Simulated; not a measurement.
Reactions of `N=C(O)C[SiH2]Cl`.

Calculated with an electronic-structure code (gas phase, PBE0-D4/def2-TZVP geometries, no zero-point term in ΔE). CCSD(T)/CBS is the MP2 limit (def2-TZVPP, def2-QZVPP) plus CCSD(T) − MP2 in def2-TZVPP, frozen cores. This one scheme is used for every species, atoms too. DFT in def2-TZVPP. Open shells (•) are unrestricted, without spin–orbit coupling. Spin–orbit coupling would lower the free atoms: a little for C, Cl, O, Si. Elements past krypton have def2 core potentials. Bonds to In, Sn are less sure, by a few kJ/mol each and by 10 to 20 or more in all where they break to atoms, as the def2 sets lack core-valence functions. Each species was taken in one conformer, which may not be the lowest.

```tsv
reaction	B2PLYP (kcal/mol)	MP2/CBS(def2) (kcal/mol)	ωB97M-V (kcal/mol)
`N=C(O)C[SiH2]Cl` → `N[SiH](C=O)CCl`	25.9	26.9	26.4
`N=C(O)C[SiH2]Cl` → 2 C• + Cl• + 6 H• + N• + O• + Si•	1070.3	1106.2	1089.1
`N=C(O)C[SiH2]Cl` + `[OH][InH2]` → `N=C(O)[O][InH2]` + `C[SiH2]Cl`	-3.8	-1.6	-3.8
`N=C(O)C[SiH2]Cl` → `CC(=N)O` + `[SiH]Cl`	44.4	51.7	45.4
`N=C(O)C[SiH2]Cl` + H–F → `N=C(O)F` + `C[SiH2]Cl`	2.3	8.4	2.4
`N=C(O)C[SiH2]Cl` + `N[Si](O)(O)F` → `O[Si](O)(F)N[SiH2]Cl` + `CC(=N)O`	-16.8	-16.5	-16.6
`N=C(O)C[SiH2]Cl` → `C=C[Si](N)(O)Cl`	-49.7	-53.8	-49.5
`N=C(O)C[SiH2]Cl` + `[SnH4]` → `N=C(O)[CH2][SnH3]` + `[SiH3]Cl`	3.9	2.0	5.2
`N=C(O)C[SiH2]Cl` → `CC(=O)N[SiH2]Cl`	-27.0	-26.6	-26.3
```

**Question.** Give the CCSD(T)/CBS values in the same order. (Best estimate.)

**Answer.** Computed: 25.7, 1083.1, -2.6, 47.0, 6.6, -16.6, -52.1, 2.7, -25.8 kcal/mol.

Largest T1 diagnostic: 0.017, for `[OH][InH2]`.

Wall-clock times of runs on species here (2 to 12 atoms): PBE0-D4/def2-TZVPP single point (16 runs), 0.15 to 4.1 s each on 2 to 4 threads, plus one NVIDIA H100 GPU for 5 of the runs; PBE0-D4/def2-TZVP vibrational analysis (11 runs), 1.2 s to 4 min each on 2 to 4 threads, plus one NVIDIA H100 GPU for one of the runs. They ran on various AMD EPYC, Arm Neoverse and Intel Xeon processors (where recorded). Some hosts and some GPUs were shared with other jobs. The program was a development build.
